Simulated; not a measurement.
A set of 12 reactions (substitution), with CCSD(T)/CBS values in kJ/mol:

| reaction | ΔE |
| --- | --- |
| `[CH3][Ge]([NH2])([F])[Cl]` + `O[SiH2]S[SiH3]` → `CO[SiH2]S[SiH3]` + `[NH2][GeH]([F])[Cl]` | 105.3 |
| `C[O][Sn]([OH])([F])[F]` + `O[CH2][GaH2]` → `CO[CH2][GaH2]` + `[OH][Sn]([OH])([F])[F]` | -24.7 |
| `CC(C)(C)C(=O)CC(=O)C(C)(C)C` + `[NH2][GaH][CH2]F` → `C[NH][GaH][CH2]F` + `CC(C)C(=O)CC(=O)C(C)(C)C` | 38.9 |
| `[NH2][SnH]([OH])[CH]=O` + `CCO` → `CCOC=O` + `[NH2][SnH2][OH]` | -64.9 |
| `O/C=C/[SiH2][SiH3]` + HI → `O/C=C\I` + `[SiH3][SiH3]` | 34.6 |
| `CC(C)[O][Sn][OH]` + `[NH2][Zr]([F])([F])[F]` → `CC(C)[NH][Zr]([F])([F])[F]` + `[OH][Sn][OH]` | -28.5 |
| `C[O][Sn]([F])([F])[O]C` + `[OH][SnH]([OH])[Br]` → `C[O][SnH]([OH])[Br]` + `C[O][Sn]([OH])([F])[F]` | -2.7 |
| `BCI` + `C=N` → `BCN=C` + HI | 46.6 |
| `B[CH2][GeH2][SeH]` + `N[SiH3]` → `BCN[SiH3]` + `[GeH3][SeH]` | 98.0 |
| `CC(C)(C)C(N)=O` + `O=CO` → `CC(C)(C)OC=O` + `NC=O` | 40.9 |
| `C[C]1=[CH][GeH2]1` + H–F → `F[C]1=[CH][GeH2]1` + CH₄ | 60.5 |
| `C=[C]([GeH3])Br` + H₂Se → `C=[C]([GeH3])[SeH]` + HBr | -13.1 |

Gas-phase electronic energies from the program, PBE0-D4/def2-TZVP geometries. CBS: MP2 limit from def2 TZ/QZ plus the TZ coupled-cluster correction, frozen cores. This one scheme is used for every species. Double bonds are as drawn, so ΔE can hold a change between cis and trans. DFT in def2-TZVPP. B3LYP here is the variant with VWN-RPA as its local correlation; programs differ in this. Elements past krypton have def2 core potentials. For Br, Ga, Ge, I, Se, Sn, Zr outer-core shells are correlated without core-valence functions, which leaves a few kJ/mol of doubt a bond. Scalar relativity is left out up to krypton. One conformer a species, not always the lowest. Close contacts that the SMILES don't draw, and that count in the energies: I···B 2.50 Å in `BCI`.

Question: Give the mean, mean absolute and largest difference (level minus CCSD(T)/CBS, kJ/mol) for: PBE-D4, r2SCAN-D4, B3LYP-D4, ωB97X-V, B2PLYP, PBE, r2SCAN, B3LYP, HF/def2-TZVPP, MP2/def2-TZVPP, CCSD/def2-TZVPP, HF/def2-QZVPP, MP2/def2-QZVPP, HF/CBS(def2). (Best estimate.)

Answer: Computed: 
```tsv
level	mean	mean absolute	largest
PBE-D4	-4.7	6.2	-21.8
r2SCAN-D4	-4.5	6.4	-21.8
B3LYP-D4	-5.1	7.8	-19.3
ωB97X-V	-5.5	7.8	-19.2
B2PLYP	-4.5	6.5	-16.0
PBE	-6.0	8.0	-25.9
r2SCAN	-4.8	6.8	-23.0
B3LYP	-7.0	10.7	-25.9
HF/def2-TZVPP	-8.2	14.2	-30.9
MP2/def2-TZVPP	0.8	4.0	7.2
CCSD/def2-TZVPP	-2.2	3.4	-11.3
HF/def2-QZVPP	-8.5	14.5	-30.4
MP2/def2-QZVPP	1.7	4.4	8.6
HF/CBS(def2)	-8.5	14.5	-30.3
```

The largest T1 diagnostic in the set is 0.018, for `[OH][Sn][OH]` (customary mark 0.02).

CCSD(T)/CBS is a level of theory with its own doubt, and the functionals carry their triple-zeta basis error, so these figures describe this set and don't rank the functionals.

Wall-clock times of runs on species here (2 to 33 atoms): PBE-D4/def2-TZVPP single point (46 runs), 0.2 to 7.1 s each on 2 to 11 threads, plus one NVIDIA H100 GPU for 7 of the runs; r2SCAN-D4/def2-TZVPP single point (46 runs), 0.5 to 9.6 s each on 2 to 11 threads, plus one NVIDIA H100 GPU for 7 of the runs; MP2/def2-QZVPP single point (37 runs), 4.2 to 45 s each on 2 to 11 threads, plus one NVIDIA H100 GPU for 10 of the runs; PBE0-D4/def2-TZVP vibrational analysis (32 runs), 1.2 s to 5.5 min each on 2 to 4 threads, plus one NVIDIA H100 GPU for 3 of the runs. They ran on various AMD EPYC, Arm Neoverse and Intel Xeon processors (where recorded). Some hosts and some GPUs were shared with other jobs. The program was a development build.
